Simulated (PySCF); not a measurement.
Members of one series of related molecules.

All values: PBE0/pcSseg-1 (PySCF) at GFN2-xTB geometries, gas phase, one conformer each.

Question: Rank by LUMO energy, lowest first.
A. `C=Cc1cccc(C)p1`
B. `p1c(C2CC2)cccc1C`
C. `Cc1cccc(C(F)(F)F)p1`

Answer: C (-1.98 eV), A (-1.66 eV), B (-1.32 eV).

Question: Rank by dipole moment, highest first.
A. `Cc1cccc(C)p1`
B. `Cc1cccc(C(F)(F)F)p1`
C. `[CH3:1][c:2]1[cH:3][cH:4][cH:5][c:6]([CH:7]2[CH2:8][CH2:9]2)[p:10]1` with C5–C6–C7–C8 -145°
D. `[CH2:1]=[CH:2][c:3]1[cH:4][cH:5][cH:6][c:7]([CH3:8])[p:9]1` with C1–C2–C3–C4 5°
E. `Cc1cccc([SiH3])p1`

Answer: B (4.12 D), E (1.97 D), D (1.62 D), A (1.43 D), C (1.17 D).

Question: Rank by the highest IAO charge on any atom, highest value first.
A. `Cc1cccc(C(F)(F)F)p1`
B. `C=CC1=CC=CC(C)=P1`
C. `Cc1cccc([SiH3])p1`
D. `c1(cccc(p1)C)C1CC1`

Answer: A (+0.803 e), C (+0.607 e), B (+0.323 e), D (+0.286 e).

All values together:

```tsv
SMILES	change	formula	μ (D)	HOMO (eV)	LUMO (eV)	lowest IAO charge (e)	highest IAO charge (e)	lowest Hirshfeld charge (e)	highest Hirshfeld charge (e)
Cc1cccc(C)p1	parent	C7H9P	1.43	-6.84	-1.25	-0.421 (C)	+0.308 (P)	-0.122 (C)	+0.065 (P)
Cc1cccc(C2CC2)p1	CH3 replaced by cPr	C9H11P	1.17	-6.62	-1.32	-0.421 (C)	+0.286 (P)	-0.122 (C)	+0.082 (P)
Cc1cccc([SiH3])p1	CH3 replaced by SiH3	C6H9PSi	1.97	-7.03	-1.61	-0.485 (C)	+0.607 (Si)	-0.147 (C)	+0.298 (Si)
Cc1cccc(C(F)(F)F)p1	CH3 replaced by CF3	C7H6F3P	4.12	-7.49	-1.98	-0.423 (C)	+0.803 (C)	-0.119 (C)	+0.248 (C)
C=Cc1cccc(C)p1	CH3 replaced by vinyl	C8H9P	1.62	-6.62	-1.66	-0.422 (C)	+0.323 (P)	-0.121 (C)	+0.080 (P)
```

Conformers: `[CH3:1][c:2]1[cH:3][cH:4][cH:5][c:6]([CH:7]2[CH2:8][CH2:9]2)[p:10]1` with C5–C6–C7–C8 -145°; `[CH2:1]=[CH:2][c:3]1[cH:4][cH:5][cH:6][c:7]([CH3:8])[p:9]1` with C1–C2–C3–C4 5°.

Q: Give the shifts from the parent, `Cc1cccc(C)p1`.

A: 
| SMILES | change in μ (D) | change in HOMO (eV) | change in LUMO (eV) |
| --- | --- | --- | --- |
| Cc1cccc(C2CC2)p1 | -0.26 | +0.22 | -0.07 |
| Cc1cccc([SiH3])p1 | +0.54 | -0.19 | -0.36 |
| Cc1cccc(C(F)(F)F)p1 | +2.69 | -0.65 | -0.73 |
| C=Cc1cccc(C)p1 | +0.19 | +0.22 | -0.41 |

Cost: 5 timed runs behind this (PBE0/pcSseg-1 NMR shielding; inputs of 17 to 21 atoms) needed 28 s to 2.4 min of wall time each (median 96 s), on one thread (processor not recorded).
